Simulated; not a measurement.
All-electron atom: the plutonium ion Pu43+ in [Kr] 4d10 4f5 (the NIST ground configuration).

All-electron calculation, scalar-relativistic Kohn-Sham, exchange-only LDA, spin-polarised, spherical densities, point nucleus; open shells are filled with parallel spins first (spin-orbit coupling, left out, can overturn this in heavy ions). Program: a radial shooting solver on a logarithmic mesh with Libxc functionals.

Energy parts (eV):
total: -773532.96
kinetic: 925088.89
electron-nucleus: -1874997.93
Hartree: 187134.54
exchange: -10758.46

Orbitals (lengths in bohr, moments of r in powers of bohr; r(90%) holds 90 % of the orbital's charge):
| orbital | occ. | eigenvalue (eV) | r(90%) | <r^4> | <r> |
|---|---|---|---|---|---|
| 1s down | 1 | -124129.0 | 0.0245 | 1.740e-07 | 0.01321 |
| 1s up | 1 | -124129.0 | 0.0245 | 1.740e-07 | 0.01321 |
| 2s up | 1 | -24862.64 | 0.0867 | 0.00002358 | 0.05544 |
| 2s down | 1 | -24862.11 | 0.0867 | 0.00002358 | 0.05544 |
| 2p up | 3 | -20803.23 | 0.0851 | 0.00002199 | 0.05200 |
| 2p down | 3 | -20802.75 | 0.0851 | 0.00002198 | 0.05200 |
| 3s up | 1 | -7642.378 | 0.209 | 0.0008160 | 0.1426 |
| 3s down | 1 | -7633.632 | 0.209 | 0.0008138 | 0.1425 |
| 3p up | 3 | -6518.991 | 0.220 | 0.0009817 | 0.1471 |
| 3p down | 3 | -6509.746 | 0.220 | 0.0009787 | 0.1470 |
| 3d up | 5 | -5588.186 | 0.207 | 0.0007516 | 0.1338 |
| 3d down | 5 | -5580.852 | 0.206 | 0.0007481 | 0.1337 |
| 4s up | 1 | -3150.513 | 0.422 | 0.01381 | 0.2968 |
| 4s down | 1 | -3138.434 | 0.422 | 0.01387 | 0.2971 |
| 4p up | 3 | -2760.834 | 0.452 | 0.01808 | 0.3156 |
| 4p down | 3 | -2749.632 | 0.453 | 0.01817 | 0.3160 |
| 4d up | 5 | -2397.639 | 0.465 | 0.01985 | 0.3183 |
| 4d down | 5 | -2386.524 | 0.466 | 0.01999 | 0.3189 |
| 4f up | 5 | -2047.074 | 0.445 | 0.01608 | 0.2971 |
| 4f down | 0 | -2034.055 | 0.446 | 0.01628 | 0.2978 |

The highest occupied level is 4f up at -2047.1 eV. Summed over all electrons, <r^2> = 2.974 bohr^2, which gives a Langevin (diamagnetic) susceptibility term of -2.36 x 10^-6 cm^3/mol. For comparison, the ionisation energy in NIST's Atomic Spectra Database is 2070 eV (theoretical). In exact Kohn-Sham theory the highest level is minus the ionisation energy; the functional's error, spin-orbit coupling or QED terms that a run lacks, the filling of open shells and the uncertainty of a tabulated value can all part the two.

The run behind this took 0.22 s on one thread (processor not recorded).
